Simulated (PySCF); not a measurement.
## Correlation energy of Po (polonium, neutral)

[Xe] 4f14 5d10 6s2 6p3 6d1, high-spin 5D determinant (an excited configuration). All numbers are calculated (PySCF 2.14, scalar relativity by spin-free X2C-1e, in aug-cc-pVQZ-DK3). Frozen: [Xe] 4f14 5d10; 6 electrons correlated.

```tsv
level	correlation energy (mhartree)
CCSD	-75.33
(T)	-2.44
CCSD(T)	-77.77
```

Diagnostics: T1 = 0.0070, D1 = 0.0169, largest double amplitude 0.031.

Problem. Is a single reference adequate?

Solution. Yes, within this model without spin-orbit coupling: T1 lies below 0.03 and no double amplitude reaches 0.07.

Spin-orbit coupling is strong in this species, so the high-spin LS determinant is a model state.
